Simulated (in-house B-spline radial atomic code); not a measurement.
Successive ionisation energies of nobelium; each step leads to the configuration of the next row (after the last: [Ar] 3d3/2(4) 3d5/2(2)). Dirac energy differences include first-order Breit, QED and recoil terms. NIST's values go from ground level to ground level; the uncertainty of those that are theory runs from under 0.1 % in few-electron ions to several per cent in heavy many-electron ones. Computed with an all-electron radial atomic-structure program (B-spline basis): Dirac-Hartree-Fock, jj configuration that fills j = l - 1/2 first, finite nuclei.

A number in brackets counts the electrons of a j subshell.

```tsv
ion	configuration	ionisation energy (eV)	tabulated value (eV)	computed minus tabulated (eV)	highest orbital	largest mean radius (bohr)
No73+	[Ar] 3d10 4s1	6208.6	6210	-1	4s1/2	0.24286
No74+	[Ar] 3d10	?	?	?	?	?
No75+	[Ar] 3d3/2(4) 3d5/2(5)	9869.9	9860	10	3d5/2	0.13281
No76+	[Ar] 3d3/2(4) 3d5/2(4)	?	?	?	?	?
No77+	[Ar] 3d3/2(4) 3d5/2(3)	10262.2	10270	-8	3d5/2	0.13177
```

(1) Fill in the row of No74+.

(2) Fill in the row of No76+.

(3) Where is the largest jump?

Results:

(1) ionisation energy (eV): 9676.1; tabulated value (eV): 9680; computed minus tabulated (eV): -4; highest orbital: 3d5/2; largest mean radius (bohr): 0.13334.

(2) ionisation energy (eV): 10065.3; tabulated value (eV): 10060; computed minus tabulated (eV): 5; highest orbital: 3d5/2; largest mean radius (bohr): 0.13229.

(3) From No73+ to No74+, by a factor of 1.56 (6208.6 to 9676.1 eV); the highest orbital goes from 4s1/2 to 3d5/2.

Time and hardware: 6 timed runs behind this needed 0.24 to 0.73 s of wall time each (median 0.35 s), on one thread (processor not recorded).
